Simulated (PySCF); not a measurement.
CH3F2GaO. Atoms are numbered in the order given.

```xyz
8

Ga     0.0197    -0.3685     0.0000
F      0.9490    -1.8322     0.0000
F     -1.7178    -0.5016     0.0000
O      0.7918     1.2051     0.0000
C      0.0600     2.4182     0.0000
H      0.3240     3.0092    -0.8931
H      0.3240     3.0092     0.8931
H     -1.0331     2.2605     0.0000
```

The structure is a stationary point at ωB97X-D3(BJ)/def2-SVP. Other conformers were not sampled.

These are PySCF with CAM-B3LYP/def2-TZVP values and carry that method's errors.

ESP charges are fitted to the potential on shells at 1.4 to 2.0 van der Waals radii. Atomic charges (e):

```
atom  ESP fit    IAO  meta-Löwdin  Mulliken  Löwdin
----  -------  -----  -----------  --------  ------
Ga1      1.25   1.41         1.30      0.88    0.20
F2      -0.45  -0.51        -0.48     -0.35   -0.09
F3      -0.45  -0.53        -0.49     -0.36   -0.10
O4      -0.54  -0.61        -0.57     -0.36    0.02
C5      -0.03  -0.18        -0.10     -0.19   -0.35
H6       0.09   0.14         0.12      0.13    0.11
H7       0.09   0.14         0.12      0.13    0.11
H8       0.04   0.13         0.10      0.13    0.11
```
